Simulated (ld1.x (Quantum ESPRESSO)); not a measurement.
# Before and after: TM potential for At (Z = 85)

```json
{
 "Element": "astatine (At)",
 "Generator": "ld1.x (Quantum ESPRESSO) 7.5",
 "Type": "norm-conserving Troullier–Martins (Kleinman–Bylander form)",
 "Functional": "PBE",
 "Relativity": "scalar-relativistic",
 "Frozen core": "[Xe] 4f14",
 "Valence charge": "17",
 "Reference configuration": "5d10 6s2 6p3 (charge +2)",
 "Partial waves": "6s (bound): rc 1.40 bohr; 6p (bound): rc 1.85 bohr; 5d (bound): rc 1.15 bohr",
 "Local potential": "all-electron potential smoothed inside 1.10 bohr (lloc = -2)",
 "Core correction": "Bessel-smoothed model core inside 0.55 bohr"
}
```

Change: local potential all-electron potential smoothed inside 1.46 bohr (lloc = -2).

Cutoffs: the cutoffs (Ry, on a coarse ladder) from which the occupation-weighted sum of valence levels, in a spherical-Bessel basis at the reference potential, stays within 10 and 1 mRy of its value at 400 Ry; they do not see the model core or the augmentation charge, which bear on the density cutoff. Errors are all-electron minus pseudo energies relative to the spin-unpolarised reference configuration.

Task: What does the change do?

Result: The potential gets neither clearly harder nor softer (110 Ry and 200 Ry → 110 Ry and 200 Ry); the bound ghosts move from p, s to s; the number of tests that count goes from 7 to 4; of the 4 tests that both files solve, the error grows in 2 and shrinks in 1 by more than 15 % and 0.3 meV (median size 13.6 → 16.5 meV); the range in which the p phases agree narrows (upper end at the end of the scan → -1.0); the range in which the d phases agree narrows (upper end at the end of the scan → 1.1). In the separable form a ghost depends on how the local part lies against the semilocal potential of the channel, so the choice of the local part can create or remove one.

```csv
quantity,base,changed
"cutoff, loose",110 Ry,110 Ry
"cutoff, tight",200 Ry,200 Ry
loose cutoff by channel (10 mRy a level),"s 45 Ry, p 30 Ry, d 50 Ry","s 45 Ry, p 15 Ry, d 50 Ry"
bound ghosts,"s, p",s
"tests counted (converged, no solver errors)",7 of 7,4 of 7
"error for 5d10 6s2 6p2, meV [ΔE 27.63 eV]",-16,-18
"error for 5d10 6s2 6p1, meV [ΔE 64.74 eV]",-39,-72
"error for 5d10 6s1 6p5, meV [ΔE -5.16 eV]",-11,-15
"error for 5d10 6s1 6p6, meV [ΔE -16.32 eV]",-10.0,+3.4
s: phases at 1.99 bohr within 0.05 rad from the reference energy up to (Ry; the scan ends near 5),4.2,3.7
p: phases at 1.99 bohr within 0.05 rad from the reference energy up to (Ry; the scan ends near 5),to the end of the scan,-1.0
d: phases at 1.99 bohr within 0.05 rad from the reference energy up to (Ry; the scan ends near 5),to the end of the scan,1.1
```

Changed file: Tests not counted: 5d10 6s2 6p5 (pseudo-atom not self-consistent, printed error +8.3 eV); 5d10 6s2 6p4 (pseudo-atom not self-consistent, printed error +2.3 eV); 5d10 6s2 6p5.3 (pseudo-atom not self-consistent, printed error +8.9 eV). A true bound ghost makes a file unfit for plane-wave use even where its test errors are small: the radial tests pick states by their node count and pass the ghost by. Where a test does run into it, the solver fails or the error is huge.

Of two timed runs behind this, the shorter needed 2.7 s of wall time and the longer 3 s, on one thread (processor not recorded).
